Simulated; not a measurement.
Input (RI-MP2/cc-pVTZ):
A basis named .json is the Basis Set Exchange file of that set.

Input:
```yaml
crystal:
  periodic: [false, false, false]
  atoms:
    - {symbol: C, position_ang: [1.56348962, 0.97603541, 0.77472909]}
    - {symbol: C, position_ang: [0.59807497, 0.37896046, 0.28393512]}
    - {symbol: C, position_ang: [-0.53568589, -0.49210624, 0.08415472]}
    - {symbol: O, position_ang: [-1.11572118, -0.50652215, -0.97403390]}
    - {symbol: H, position_ang: [-0.82950277, -1.12516051, 0.93535760]}
basis:
  gaussian:
    orbitals: cc-pVTZ
    fitting: {mean_field: def2-universal-jkfit, correlation: cc-pVTZ-RIFIT.json}
magnetization: {spin_polarized: true, initial_magnetization: 1}
correlation: {method: mp2, electrons: outside_noble_gas}
```

Output:

```
Functional definition: HF
integrals: 0.06 GiB planned
320 factors; integrals over basis functions are off by at most 9.1e-1 eV
354 factors; integrals over basis functions are off by at most 6.5e-1 eV
mean field: 0.24 GiB planned
mean field evaluation 1: about -5136.7351 eV, gradient 2.2e1 eV
mean field evaluation 2: about -5138.7044 eV, gradient 1.5e1 eV
mean field evaluation 4: about -5140.2973 eV, gradient 3.4e0 eV
mean field evaluation 8: about -5140.8388 eV, gradient 8.5e-1 eV
mean field evaluation 16: about -5141.3218 eV, gradient 1.8e-5 eV
mean field evaluation 32: about -5138.3170 eV, gradient 5.5e0 eV
mean field evaluation 64: about -5139.5197 eV, gradient 9.7e0 eV
mean field evaluation 96: about -5140.6126 eV, gradient 3.7e0 eV
mean field evaluation 128: about -5140.8388 eV, gradient 9.0e-7 eV
mean field evaluation 160: about -5140.9620 eV, gradient 9.3e-1 eV
mean field -5141.32175992 eV, -188.9400897639 hartree, gradient 2.2e-6 eV, S^2 1.511353; 15 other end points of the search recorded, 0 dependent functions left out
4 core orbitals not correlated
reference -5141.32175992 eV, -188.9400897639 hartree; 10, 9 occupied and 120, 121 virtual orbitals, 354 factors
second order -15.94533156 eV of doubles, -0.00000000 eV of singles
Total energy: -5157.26709148 eV, -189.5260698907 hartree
```

It need not be the lowest isomer of its formula.

The determinant is spin-contaminated: <S^2> is 1.51 against 0.75 for a pure state.
